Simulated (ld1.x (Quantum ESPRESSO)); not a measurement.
# An odd input for ld1.x (Quantum ESPRESSO) 7.5 (Np)

Command:

```bash
ld1.x < Np.in > Np.out
```

Input:

```
&input
   title='Np', zed=93., rel=1, dft='PBESOL', iswitch=3,
   config='[Rn] 5f4 6d1 7s1.5 7p0',
   nld=4, rlderiv=5.10, eminld=-6.0, emaxld=5.0, deld=0.02
 /
 &inputp
   pseudotype=3, tm=.true., lloc=-1, rcloc=1.50,
   nlcc=.true.,
   which_augfun='SINC', rmatch_augfun=1.35,
   file_pseudopw='Np.UPF', file_wfcaegen='ae.wfc', file_wfcncgen='nc.wfc', file_beta='beta', file_chi='chi', file_wfcusgen='us.wfc'
 /
8
6S  1  0   2.00   0.00  1.85  2.20  0.0
7S  2  0   1.50   0.00  1.85  2.20  0.0
6P  2  1   6.00   0.00  2.30  2.55  0.0
7P  3  1   0.00   0.00  2.30  2.55  0.0
6D  3  2   1.00   0.00  3.40  4.70  0.0
6D  3  2   0.00   2.05  3.40  4.70  0.0
5F  4  3   4.00   0.00  1.35  1.40  0.0
5F  4  3   0.00   0.30  1.35  1.40  0.0
 &test
   configts(1)='5f4 6s2 6p6 6d1 7s1.5 7p0'
 /
```

This is an input that runs to its end, with one change: augmentation shape typed as SINC. The unchanged file is no sound one. The ghost test of this file was not conclusive. Its overlap operator is not positive definite in a basis up to 400 Ry (lowest eigenvalue s -0.13, p -0.03), so the file is unfit for use: the generalised eigenproblem breaks down once the basis is large enough, and its test numbers describe a broken file.

Problem. How does the run end?

Solution. The program stops in the test that follows the generation: "chargeps: negative rho".

```
       Setting wfc to zero for this iteration
       (This warning will only be printed once per wavefunction)

       Zero norm: self consistency problem; state:  3 (l=  1, j=0.0)
       Zero norm: self consistency problem; state:  4 (l=  2, j=0.0)

 %%%%%%%%%%%%%%%%%%%%%%%%%%%%%%%%%%%%%%%%%%%%%%%%%%%%%%%%%%%%%%%%%%%%%%%%%%%%%%
     Error in routine chargeps (1):
     negative rho
 %%%%%%%%%%%%%%%%%%%%%%%%%%%%%%%%%%%%%%%%%%%%%%%%%%%%%%%%%%%%%%%%%%%%%%%%%%%%%%

     stopping ...
```

Run times: of two timed runs behind this (1 unconverged or failed), the shorter lasted 1.2 s of wall time and the longer 7.5 s, on one thread (processor not recorded).
